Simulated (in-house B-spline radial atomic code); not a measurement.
The outermost shell (largest non-relativistic mean radius) with and without relativity; Dirac values are averaged over j. Computed with a B-spline radial code for spherical atoms: non-relativistic Hartree-Fock and Dirac-Hartree-Fock, averages of the configuration (point nuclei without relativity, finite nuclei with it).

```json
{"ion": "N5+", "configuration": "1s2", "outermost shell": "1s", "radius non-relativistic (bohr)": "0.22647", "radius Dirac (bohr)": "0.22629", "radius change (%)": "-0.080783", "level non-relativistic (eV)": "-552.169", "level Dirac (eV)": "-552.5", "spin-orbit splitting (eV)": "-"}
{"ion": "Ga5+", "configuration": "[Ar] 3d8", "outermost shell": "3d", "radius non-relativistic (bohr)": "0.70185", "radius Dirac (bohr)": "0.704", "radius change (%)": "0.30642", "level non-relativistic (eV)": "-116.994", "level Dirac (eV)": "-116.32", "spin-orbit splitting (eV)": "0.56971"}
{"ion": "Se5+", "configuration": "[Ar] 3d10 4s1", "outermost shell": "4s", "radius non-relativistic (bohr)": "1.5887", "radius Dirac (bohr)": "1.5659", "radius change (%)": "-1.4372", "level non-relativistic (eV)": "-79.700", "level Dirac (eV)": "-80.874", "spin-orbit splitting (eV)": "-"}
{"ion": "Pd5+", "configuration": "[Kr] 4d5", "outermost shell": "?", "radius non-relativistic (bohr)": "?", "radius Dirac (bohr)": "?", "radius change (%)": "?", "level non-relativistic (eV)": "?", "level Dirac (eV)": "?", "spin-orbit splitting (eV)": "?"}
{"ion": "Hf5+", "configuration": "[Xe] 4f13", "outermost shell": "5p", "radius non-relativistic (bohr)": "1.311", "radius Dirac (bohr)": "1.2679", "radius change (%)": "-3.2883", "level non-relativistic (eV)": "-98.980", "level Dirac (eV)": "-102.21", "spin-orbit splitting (eV)": "9.2957"}
{"ion": "W5+", "configuration": "[Xe] 4f14 5d1", "outermost shell": "5d", "radius non-relativistic (bohr)": "1.5763", "radius Dirac (bohr)": "1.5952", "radius change (%)": "1.201", "level non-relativistic (eV)": "-64.809", "level Dirac (eV)": "-63.349", "spin-orbit splitting (eV)": "1.0204"}
{"ion": "Cm5+", "configuration": "[Rn] 5f5", "outermost shell": "?", "radius non-relativistic (bohr)": "?", "radius Dirac (bohr)": "?", "radius change (%)": "?", "level non-relativistic (eV)": "?", "level Dirac (eV)": "?", "spin-orbit splitting (eV)": "?"}
{"ion": "Bk5+", "configuration": "[Rn] 5f6", "outermost shell": "6p", "radius non-relativistic (bohr)": "1.6177", "radius Dirac (bohr)": "1.5267", "radius change (%)": "-5.6226", "level non-relativistic (eV)": "-81.872", "level Dirac (eV)": "-87.102", "spin-orbit splitting (eV)": "16.124"}
```

(1) Fill in the row of Pd5+.

(2) Fill in the row of Cm5+.

(3) Which member changes most?

Results:

(1) outermost shell: 4d; radius non-relativistic (bohr): 1.1966; radius Dirac (bohr): 1.2038; radius change (%): 0.60659; level non-relativistic (eV): -83.288; level Dirac (eV): -82.426; spin-orbit splitting (eV): 0.66331.

(2) outermost shell: 6p; radius non-relativistic (bohr): 1.6406; radius Dirac (bohr): 1.5531; radius change (%): -5.3357; level non-relativistic (eV): -80.696; level Dirac (eV): -85.469; spin-orbit splitting (eV): 15.107.

(3) Berkelium (Bk5+): its 6p shell contracts by 5.6 %.

Timing: 16 timed runs behind this needed 0.01 to 2 s of wall time each (median 0.21 s), on one thread (processor not recorded).
